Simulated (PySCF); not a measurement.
An equivalent PySCF input for At (astatine, neutral), [Xe] 4f14 5d10 6s2 6p5, 2P determinant, with the spin-free X2C one-electron Hamiltonian (Gaussian nucleus):

```python
from pyscf import gto, scf, dft, mp, cc
import basis_set_exchange as bse
mol = gto.M(atom="At 0 0 0", charge=0, spin=1, symmetry="D2h",
            basis=gto.basis.parse(bse.get_basis("x2c-TZVPPall", elements=["At"], fmt="nwchem", header=False, augment_diffuse=1)),
            nucmod="G")
mf = dft.UKS(mol, xc="PBE").sfx2c1e()
mf.irrep_nelec = {'Ag': (12, 12), 'B1g': (3, 3), 'B2g': (3, 3), 'B3g': (3, 3), 'Au': (1, 1), 'B1u': (7, 7), 'B2u': (7, 7), 'B3u': (7, 6)}
mf.kernel()
```

It reaches the same state as the run whose output follows, with an energy that differs only through the grid. The run itself started from symmetry-adapted Hartree-Fock orbitals and held the occupation by maximum overlap, on a logarithmic radial grid, so the iterations belong to that start.

```
SCF conv_tol = 1e-09
number electrons alpha = 43  beta = 42
XC functionals = PBE
    J. P. Perdew, K. Burke, and M. Ernzerhof.,  Phys. Rev. Lett. 77, 3865 (1996)
    J. P. Perdew, K. Burke, and M. Ernzerhof.,  Phys. Rev. Lett. 78, 1396 (1997)
    J. P. Perdew, K. Burke, and M. Ernzerhof.,  Phys. Rev. Lett. 77, 3865 (1996)
    J. P. Perdew, K. Burke, and M. Ernzerhof.,  Phys. Rev. Lett. 78, 1396 (1997)
cycle= 1 E= -22873.655094  delta_E= -0.031  |g|= 0.133  |ddm|= 0.634
cycle= 2 E= -22873.6557745844  delta_E= -0.000681  |g|= 0.0668  |ddm|= 0.0957
cycle= 3 E= -22873.6560226443  delta_E= -0.000248  |g|= 0.0105  |ddm|= 0.0401
cycle= 4 E= -22873.6560397456  delta_E= -1.71e-05  |g|= 0.00145  |ddm|= 0.0145
cycle= 5 E= -22873.6560405836  delta_E= -8.38e-07  |g|= 0.000139  |ddm|= 0.00326
cycle= 6 E= -22873.6560405949  delta_E= -1.13e-08  |g|= 1e-05  |ddm|= 0.000337
cycle= 7 E= -22873.656040595  delta_E= -4.37e-11  |g|= 1.26e-06  |ddm|= 1.88e-05
converged SCF energy = -22873.656040595  <S^2> = 0.75255222  2S+1 = 2.0025506
```

Spin-orbit coupling, absent here, splits the open shell strongly.

The PySCF run behind this took 5.5 s (wall time) on one thread of Arm Neoverse V2. The host was shared, so the time is rough. Work shared with other runs, such as the integrals, isn't counted.
